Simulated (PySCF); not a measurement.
## `[BH3-][N+](C)(C)CB(Cl)Cl`, C3H11B2Cl2N

Geometry:
```json
{"atom": "B1", "x (Å)": "-0.099", "y (Å)": "1.337", "z (Å)": "-0.637"}
{"atom": "N2", "x (Å)": "-0.411", "y (Å)": "-0.142", "z (Å)": "-0.107"}
{"atom": "C3", "x (Å)": "-1.299", "y (Å)": "-0.886", "z (Å)": "-1.003"}
{"atom": "C4", "x (Å)": "-1.014", "y (Å)": "-0.109", "z (Å)": "1.230"}
{"atom": "C5", "x (Å)": "0.934", "y (Å)": "-0.757", "z (Å)": "-0.028"}
{"atom": "B6", "x (Å)": "1.929", "y (Å)": "0.472", "z (Å)": "0.384"}
{"atom": "Cl7", "x (Å)": "2.127", "y (Å)": "0.773", "z (Å)": "2.153"}
{"atom": "Cl8", "x (Å)": "3.461", "y (Å)": "0.576", "z (Å)": "-0.535"}
{"atom": "H9", "x (Å)": "0.064", "y (Å)": "1.338", "z (Å)": "-1.801"}
{"atom": "H10", "x (Å)": "-0.836", "y (Å)": "2.142", "z (Å)": "-0.199"}
{"atom": "H11", "x (Å)": "1.084", "y (Å)": "1.510", "z (Å)": "-0.091"}
{"atom": "H12", "x (Å)": "-1.445", "y (Å)": "-1.906", "z (Å)": "-0.642"}
{"atom": "H13", "x (Å)": "-0.872", "y (Å)": "-0.919", "z (Å)": "-2.002"}
{"atom": "H14", "x (Å)": "-2.264", "y (Å)": "-0.383", "z (Å)": "-1.057"}
{"atom": "H15", "x (Å)": "-1.197", "y (Å)": "-1.124", "z (Å)": "1.589"}
{"atom": "H16", "x (Å)": "-0.340", "y (Å)": "0.393", "z (Å)": "1.920"}
{"atom": "H17", "x (Å)": "-1.956", "y (Å)": "0.433", "z (Å)": "1.194"}
{"atom": "H18", "x (Å)": "1.202", "y (Å)": "-1.123", "z (Å)": "-1.021"}
{"atom": "H19", "x (Å)": "0.923", "y (Å)": "-1.617", "z (Å)": "0.646"}
```

Method used: GIAO wB97X-D/cc-pVDZ magnetisability, rotational g tensor and spin-rotation constants, non-relativistic, gas phase in PySCF. Geometry: GFN2-xTB.

(1) Give the nuclear spin-rotation constants along the inertial axes (H = +C I·J) beside the isotropic shieldings.

## Answers

(1) Rotational constants 1.9678, 0.9475, 0.7374 GHz. A star marks the isotopologue with that one atom substituted, in its own axes.
```
atom  isotope  Caa (kHz)  Cbb (kHz)  Ccc (kHz)  mean (kHz)  σ (ppm)
  B1      11B      0.327      0.185      0.144       0.218    108.3
  N2      14N      0.081      0.041      0.032       0.051    227.9
  B6      11B      0.424      0.196      0.134       0.251     98.6
 Cl7     35Cl      0.389      0.118      0.133       0.213    863.2
 Cl8     35Cl      0.339      0.151      0.136       0.209    855.4
  H9       1H     -0.206      0.047     -0.068      -0.076     28.6
 H10       1H     -0.163     -0.053     -0.008      -0.075     28.7
 H11       1H     -0.010     -0.121     -0.045      -0.059     30.2
 H12       1H     -0.205     -0.106      0.015      -0.099     29.5
 H13       1H     -0.207      0.034     -0.088      -0.087     29.2
 H14       1H     -0.054     -0.105     -0.040      -0.066     29.3
 H15       1H     -0.202     -0.100      0.006      -0.098     29.8
 H16       1H     -0.015     -0.039     -0.071      -0.042     27.0
 H17       1H     -0.064     -0.099     -0.040      -0.068     29.4
 H18       1H     -0.226      0.045     -0.078      -0.086     28.6
 H19       1H     -0.224     -0.078      0.007      -0.098     29.4
  C3     13C*      0.294      0.157      0.154       0.202    145.3
  C5     13C*      0.317      0.216      0.149       0.227    132.3
```
For the geometry as given, no vibrational averaging.

The PySCF run behind this (19 atoms in its input) took 37 s (wall time) on one thread of Arm Neoverse V1, with a peak memory of 0.82 GiB. The host was shared with other jobs, which can slow a run.
